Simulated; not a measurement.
Am85+, 10 electrons, occupied as [Ne] (the NIST ground configuration). Method: scalar-relativistic Kohn-Sham, LDA (Slater exchange, VWN5 correlation), spin-polarised, spherical densities, finite nucleus; Fermi nuclear charge, rms radius 5.9048 fm; computed with a radial shooting solver on a logarithmic mesh with Libxc functionals.

Unscreened Slater integrals over Kohn-Sham orbitals (hartree). They are taken over the spin-up orbitals.

| integral | value |
|---|---|
| F0(2p,2p) | 18.081 |
| F2(2p,2p) | 8.4927 |
| F0(2p,2s) | 17.276 |
| G1(2p,2s) | 10.079 |
| F0(2p,1s) | 24.804 |
| G1(2p,1s) | 4.6606 |
| F0(2s,2s) | 16.821 |
| F0(2s,1s) | 24.146 |
| G0(2s,1s) | 2.6509 |
| F0(1s,1s) | 74.026 |

Run time: the calculation behind this took 0.07 s of wall time on one thread (processor not recorded).
